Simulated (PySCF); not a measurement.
The aim was a calculation of H6BN, triplet, at the geometry of the source list (a higher spin typed on purpose: for a closed-shell molecule this is an excited state) with CCSD/6-31G* (PySCF).

PySCF was given this input:
```python
from pyscf import gto, scf, cc

mol = gto.M(
    atom='''
B    -1.55807919    0.20503528   -0.03382610
N     1.55127618   -0.20786987    0.03458199
H    -2.31642628   -1.19222821   -1.62459755
H    -1.86270304    2.37614163   -0.54480804
H    -2.28203327   -0.32559981    2.02918791
H     1.92393017   -2.01595983    0.54329626
H     2.29752902    1.01175937    1.30920226
H     2.24669539    0.14891042   -1.71322570
''',
    basis='6-31g*',
    charge=0,
    spin=2,
    verbose=4,
)

mf = scf.UHF(mol)
mf.kernel()

mycc = cc.CCSD(mf)
mycc.kernel()
print('E(CCSD) = %.10f' % mycc.e_tot)
```

It wrote (shortened):

```
cycle = 9  E_corr(UCCSD) = -0.43276055947229  dE = -0.00330202388  norm(t1,t2) = 0.00872502
cycle = 10  E_corr(UCCSD) = -0.432802234196951  dE = -4.16747247e-05  norm(t1,t2) = 0.00555223
cycle = 11  E_corr(UCCSD) = -0.433494540609476  dE = -0.000692306413  norm(t1,t2) = 0.00390264
cycle = 12  E_corr(UCCSD) = -0.43362288261569  dE = -0.000128342006  norm(t1,t2) = 0.00283847
cycle = 13  E_corr(UCCSD) = -0.43333755544247  dE = 0.000285327173  norm(t1,t2) = 0.00221678
cycle = 14  E_corr(UCCSD) = -0.433384498390306  dE = -4.69429478e-05  norm(t1,t2) = 0.00191501
cycle = 15  E_corr(UCCSD) = -0.433220308906818  dE = 0.000164189483  norm(t1,t2) = 0.00179623
cycle = 16  E_corr(UCCSD) = -0.433256384744883  dE = -3.60758381e-05  norm(t1,t2) = 0.00172132
cycle = 17  E_corr(UCCSD) = -0.433353364194968  dE = -9.69794501e-05  norm(t1,t2) = 0.00164129
cycle = 18  E_corr(UCCSD) = -0.433356264599131  dE = -2.90040416e-06  norm(t1,t2) = 0.00158777
cycle = 19  E_corr(UCCSD) = -0.433471074559976  dE = -0.000114809961  norm(t1,t2) = 0.00153992
cycle = 20  E_corr(UCCSD) = -0.433499493150349  dE = -2.84185904e-05  norm(t1,t2) = 0.00145301
cycle = 21  E_corr(UCCSD) = -0.433376401285179  dE = 0.000123091865  norm(t1,t2) = 0.0013722
cycle = 22  E_corr(UCCSD) = -0.433547928858145  dE = -0.000171527573  norm(t1,t2) = 0.00125146
cycle = 23  E_corr(UCCSD) = -0.433595443978412  dE = -4.75151203e-05  norm(t1,t2) = 0.00114313
cycle = 24  E_corr(UCCSD) = -0.433710600699668  dE = -0.000115156721  norm(t1,t2) = 0.00084188
cycle = 25  E_corr(UCCSD) = -0.433733213472914  dE = -2.26127732e-05  norm(t1,t2) = 0.00057287
cycle = 26  E_corr(UCCSD) = -0.433887739605457  dE = -0.000154526133  norm(t1,t2) = 0.000472183
cycle = 27  E_corr(UCCSD) = -0.433845826454373  dE = 4.19131511e-05  norm(t1,t2) = 0.000345819
cycle = 28  E_corr(UCCSD) = -0.43394173988436  dE = -9.591343e-05  norm(t1,t2) = 0.000314093
cycle = 29  E_corr(UCCSD) = -0.433937265252745  dE = 4.47463161e-06  norm(t1,t2) = 0.000237698
cycle = 30  E_corr(UCCSD) = -0.433965945087643  dE = -2.86798349e-05  norm(t1,t2) = 0.000197093
cycle = 31  E_corr(UCCSD) = -0.433976922590912  dE = -1.09775033e-05  norm(t1,t2) = 0.000167214
cycle = 32  E_corr(UCCSD) = -0.433980198085285  dE = -3.27549437e-06  norm(t1,t2) = 0.000144811
cycle = 33  E_corr(UCCSD) = -0.433980009457362  dE = 1.88627923e-07  norm(t1,t2) = 0.000131037
cycle = 34  E_corr(UCCSD) = -0.433980722365052  dE = -7.1290769e-07  norm(t1,t2) = 0.000116268
cycle = 35  E_corr(UCCSD) = -0.433980872570615  dE = -1.50205563e-07  norm(t1,t2) = 0.000102163
cycle = 36  E_corr(UCCSD) = -0.433991255163144  dE = -1.03825925e-05  norm(t1,t2) = 7.40115e-05
cycle = 37  E_corr(UCCSD) = -0.43399435341575  dE = -3.09825261e-06  norm(t1,t2) = 5.75683e-05
cycle = 38  E_corr(UCCSD) = -0.433999132738215  dE = -4.77932246e-06  norm(t1,t2) = 4.36396e-05
cycle = 39  E_corr(UCCSD) = -0.434002283385952  dE = -3.15064774e-06  norm(t1,t2) = 3.68374e-05
cycle = 40  E_corr(UCCSD) = -0.434004454469884  dE = -2.17108393e-06  norm(t1,t2) = 3.39974e-05
cycle = 41  E_corr(UCCSD) = -0.434005811530935  dE = -1.35706105e-06  norm(t1,t2) = 3.23571e-05
cycle = 42  E_corr(UCCSD) = -0.434006989310859  dE = -1.17777992e-06  norm(t1,t2) = 3.11394e-05
cycle = 43  E_corr(UCCSD) = -0.434007422049012  dE = -4.32738153e-07  norm(t1,t2) = 3.02421e-05
cycle = 44  E_corr(UCCSD) = -0.434008033769888  dE = -6.11720876e-07  norm(t1,t2) = 2.94722e-05
cycle = 45  E_corr(UCCSD) = -0.434008675616503  dE = -6.41846615e-07  norm(t1,t2) = 2.90538e-05
cycle = 46  E_corr(UCCSD) = -0.434008856692476  dE = -1.81075972e-07  norm(t1,t2) = 2.83047e-05
cycle = 47  E_corr(UCCSD) = -0.434009083964148  dE = -2.27271673e-07  norm(t1,t2) = 2.77341e-05
cycle = 48  E_corr(UCCSD) = -0.434009361865441  dE = -2.77901292e-07  norm(t1,t2) = 2.72246e-05
cycle = 49  E_corr(UCCSD) = -0.434009252635139  dE = 1.09230301e-07  norm(t1,t2) = 2.67422e-05
cycle = 50  E_corr(UCCSD) = -0.434009792712819  dE = -5.4007768e-07  norm(t1,t2) = 2.6079e-05
UCCSD not converged
E(UCCSD) = -82.11450366027579  E_corr = -0.4340097927128194
E(CCSD) = -82.1145036603
```

Q: What went wrong, and how is it mended?

A: Coordinates in bohr were typed where the program reads ångström. The run doesn't converge: `UCCSD not converged`. Mend: convert the coordinates to ångström or declare the unit.
```diff
     atom='''
-B    -1.55807919    0.20503528   -0.03382610
-N     1.55127618   -0.20786987    0.03458199
-H    -2.31642628   -1.19222821   -1.62459755
-H    -1.86270304    2.37614163   -0.54480804
-H    -2.28203327   -0.32559981    2.02918791
-H     1.92393017   -2.01595983    0.54329626
-H     2.29752902    1.01175937    1.30920226
-H     2.24669539    0.14891042   -1.71322570
+B    -0.824500    0.108500   -0.017900
+N     0.820900   -0.110000    0.018300
+H    -1.225800   -0.630900   -0.859700
+H    -0.985700    1.257400   -0.288300
+H    -1.207600   -0.172300    1.073800
+H     1.018100   -1.066800    0.287500
+H     1.215800    0.535400    0.692800
+H     1.188900    0.078800   -0.906600
 ''',
```
The mended run converges to -82.59357 Eh.
